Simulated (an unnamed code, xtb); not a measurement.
One start, two levels: SiH(SiH3)3, start shape: square planar, trans H/Si, Si/Si.

```xyz
14

Si     0.6175    -0.1120    -0.1703
Si     0.4978     1.5566    -1.7020
H      0.9029     2.8339    -1.0736
H      1.4035     1.2549    -2.8330
H     -0.8911     1.6712    -2.2001
Si    -1.5363     0.2787     0.4238
H     -2.4366    -0.5500    -0.4088
H     -1.7261    -0.0680     1.8500
H     -1.8536     1.7097     0.2183
Si     0.7372    -1.7807     1.3613
H      0.3322    -3.0580     0.7330
H      2.1262    -1.8953     1.8595
H     -0.1684    -1.4790     2.4924
H      1.9952    -0.3620    -0.5503
```
Charge 0, spin multiplicity 1.

With GFN2-xTB (xtb) the first stationary point (minimum) lies 256.0 kJ/mol below the start; the intended bonds are there, in a shape that is tetrahedral.

**Question.** What does PBE0/def2-TZVP, restricted as run in the unnamed code give from the same start?

**Answer.** The same connectivity: the first stationary point (minimum) lies 421.0 kJ/mol below the start; the intended bonds are there, in a shape that is tetrahedral; point group C3v.
Bond lengths (Å): Si1–Si2 2.341, Si1–Si6 2.341, Si1–Si10 2.341, Si1–H14 1.493, Si2–H3 1.488, Si2–H4 1.488, Si2–H5 1.488, Si6–H7 1.488, Si6–H8 1.488, Si6–H9 1.488, Si10–H11 1.488, Si10–H12 1.488, Si10–H13 1.488; angles (°): Si2–Si1–Si6 110.2, Si2–Si1–Si10 110.3, Si2–Si1–H14 108.7, Si6–Si1–Si10 110.2, Si6–Si1–H14 108.7, Si10–Si1–H14 108.7, Si1–Si2–H3 110.6, Si1–Si2–H4 110.7, Si1–Si2–H5 109.7, H3–Si2–H4 108.7, H3–Si2–H5 108.6, H4–Si2–H5 108.6, Si1–Si6–H7 109.6, Si1–Si6–H8 110.6 (the first ones only).  Bonds are judged by distance (1.2 times the sum of covalent radii, 1.32 for bridging hydrogen, 1.5 where pieces are held stiffly; atoms across a flat four-ring of two O, N, S or halogen bridges, and doubly bridged s-block atoms, are not joined).
